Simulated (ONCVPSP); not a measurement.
## Building the ONCV potential for At (LDA (Perdew-Wang 92), scalar-relativistic).

astatine, optimised norm-conserving Vanderbilt (ONCV), made with ONCVPSP 4.0.1 (LDA (Perdew-Wang 92), scalar-relativistic). Core [Xe] 4f14 5d10, reference 6s1.5 6p5.5. Waves: 6s: rc 1.50 bohr, ncon 4, nbas 7, qcut 3.9 1/bohr, 2 projectors, debl 0.4 Ha; 6p: rc 2.35 bohr, ncon 4, nbas 7, qcut 3.4 1/bohr, 2 projectors, debl 2.2 Ha. Local part: polynomial inside 1.50 bohr (lpopt 3, dvloc0 6 Ha). Core correction: Teter function fitted to the true core (icmod 2), fcfact 0.2.

In the s channel the program set the typed energies aside and used -0.740, 0.250 Ha.

All-electron outer shells of the reference configuration (LDA (PZ), scalar-relativistic, ld1.x):

| shell | level (eV) | outermost node (bohr) | outermost maximum (bohr) |
| --- | --- | --- | --- |
| 5p | -117.74 | 0.46 | 0.81 |
| 5d | -40.51 | 0.49 | 0.97 |
| 6s | -20.15 | 0.93 | 1.70 |
| 6p | -7.16 | 1.07 | 2.16 |

Results:

```json
{
 "Cutoffs needed": "50 Ha and 64 Ha (the cutoffs (Ha) at which the residual kinetic energy of the hardest occupied pseudo-wave falls to 1 and 0.1 mHa per electron)",
 "Ghost test": "ghosts flagged at negative energy: s at -185.3 eV; GHOST(+) flags only above 600 eV; a true bound ghost makes a file unfit for plane-wave use",
 "Largest excitation error": "-24 meV (all-electron minus pseudo) for 6s2 6p3, out of 4 test configurations",
 "rms error of d²Exc/dni dnj": "9.87 mHa without and 2.21 mHa with the model core"
}
```

Generation and tests took about 3.1 s on one core of a shared server CPU.
